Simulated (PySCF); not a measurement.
**Deuteron quadrupole couplings in AlMe2(nacnacMe)**

Compound: AlMe2(nacnacMe), C9H19AlN2.
Cartesian coordinates in Å at the PBE0-D3(BJ)/def2-SVP level; atoms count from 1:
```
atom  x, y, z in Å
Al1    0.999    0.016    0.805
C2     0.778    0.031    2.770
H3    -0.281    0.094    3.073
H4     1.298    0.888    3.235
H5     1.197   -0.872    3.247
C6     2.855    0.033    0.125
H7     3.422   -0.861    0.439
H8     3.426    0.900    0.502
H9     2.899    0.072   -0.977
N10   -0.034    1.428   -0.004
C11    0.378    2.771    0.346
C12   -1.057    1.242   -0.828
C13   -1.771    2.439   -1.388
C14   -1.521   -0.027   -1.216
C15   -1.019   -1.280   -0.822
C16   -1.693   -2.500   -1.383
N17    0.006   -1.431    0.007
C18    0.459   -2.760    0.361
H19    0.700    3.357   -0.532
H20    1.235    2.722    1.034
H21   -0.417    3.339    0.859
H22   -2.192    3.059   -0.581
H23   -1.078    3.082   -1.954
H24   -2.588    2.139   -2.055
H25   -2.367   -0.041   -1.902
H26   -2.515   -2.227   -2.055
H27   -2.097   -3.132   -0.577
H28   -0.976   -3.121   -1.944
H29    0.821   -3.330   -0.513
H30   -0.327   -3.359    0.853
H31    1.298   -2.683    1.068
```

Level: PBE0/pcSseg-1 (pcSseg-2 on Al) (PySCF, non-relativistic); Q(2H) = 0.00286 b; rigid geometry, the same for H and D, with no vibrational averaging.

**Question.** Rank these positions by the coupling χzz of a deuteron there, largest first.
A. H27 (hydrogen on carbon)
B. H25 (hydrogen on carbon)
C. H19 (hydrogen on carbon)
D. H4 (hydrogen on carbon)

**Answer.** B (211 kHz), D (202 kHz), A (194 kHz), C (189 kHz).

**Question.** What are Vzz, η and χzz (234.96 MHz × Q × Vzz) at all hydrogens?

**Answer.** 
```json
{"atom": "H3", "bonded to": "C2", "bond length (Å)": "1.104", "Vzz (au)": "0.3018", "η": "0.06", "χzz (kHz)": "203"}
{"atom": "H4", "bonded to": "C2", "bond length (Å)": "1.105", "Vzz (au)": "0.3011", "η": "0.05", "χzz (kHz)": "202"}
{"atom": "H5", "bonded to": "C2", "bond length (Å)": "1.104", "Vzz (au)": "0.3017", "η": "0.05", "χzz (kHz)": "203"}
{"atom": "H7", "bonded to": "C6", "bond length (Å)": "1.105", "Vzz (au)": "0.3014", "η": "0.05", "χzz (kHz)": "203"}
{"atom": "H8", "bonded to": "C6", "bond length (Å)": "1.105", "Vzz (au)": "0.3010", "η": "0.05", "χzz (kHz)": "202"}
{"atom": "H9", "bonded to": "C6", "bond length (Å)": "1.104", "Vzz (au)": "0.3020", "η": "0.06", "χzz (kHz)": "203"}
{"atom": "H19", "bonded to": "C11", "bond length (Å)": "1.104", "Vzz (au)": "0.2819", "η": "0.06", "χzz (kHz)": "189"}
{"atom": "H20", "bonded to": "C11", "bond length (Å)": "1.100", "Vzz (au)": "0.2841", "η": "0.10", "χzz (kHz)": "191"}
{"atom": "H21", "bonded to": "C11", "bond length (Å)": "1.104", "Vzz (au)": "0.2820", "η": "0.06", "χzz (kHz)": "189"}
{"atom": "H22", "bonded to": "C13", "bond length (Å)": "1.102", "Vzz (au)": "0.2890", "η": "0.03", "χzz (kHz)": "194"}
{"atom": "H23", "bonded to": "C13", "bond length (Å)": "1.101", "Vzz (au)": "0.2892", "η": "0.03", "χzz (kHz)": "194"}
{"atom": "H24", "bonded to": "C13", "bond length (Å)": "1.096", "Vzz (au)": "0.2970", "η": "0.04", "χzz (kHz)": "200"}
{"atom": "H25", "bonded to": "C14", "bond length (Å)": "1.089", "Vzz (au)": "0.3134", "η": "0.18", "χzz (kHz)": "211"}
{"atom": "H26", "bonded to": "C16", "bond length (Å)": "1.096", "Vzz (au)": "0.2972", "η": "0.04", "χzz (kHz)": "200"}
{"atom": "H27", "bonded to": "C16", "bond length (Å)": "1.102", "Vzz (au)": "0.2892", "η": "0.03", "χzz (kHz)": "194"}
{"atom": "H28", "bonded to": "C16", "bond length (Å)": "1.101", "Vzz (au)": "0.2892", "η": "0.03", "χzz (kHz)": "194"}
{"atom": "H29", "bonded to": "C18", "bond length (Å)": "1.104", "Vzz (au)": "0.2818", "η": "0.06", "χzz (kHz)": "189"}
{"atom": "H30", "bonded to": "C18", "bond length (Å)": "1.104", "Vzz (au)": "0.2822", "η": "0.06", "χzz (kHz)": "190"}
{"atom": "H31", "bonded to": "C18", "bond length (Å)": "1.100", "Vzz (au)": "0.2843", "η": "0.10", "χzz (kHz)": "191"}
```

**Question.** How does χzz go with the bond length over the 19 C–H bonds?

**Answer.** A straight-line fit has a slope of -5.6 kHz for each 0.01 Å, with a correlation coefficient of -0.35, over lengths from 1.089 to 1.105 Å.

The structure is a single PBE0-D3(BJ)/def2-SVP conformer in the gas phase; no vibrational or solvent corrections. A larger basis could move these couplings by a tenth or more.

The PBE0/pcSseg-1 Al:pcSseg-2 NMR shielding run behind this (31 atoms in its input) needed 55 s on 2 threads of AMD EPYC 9R45, with a peak memory of 2.5 GiB. The host was shared with other jobs.
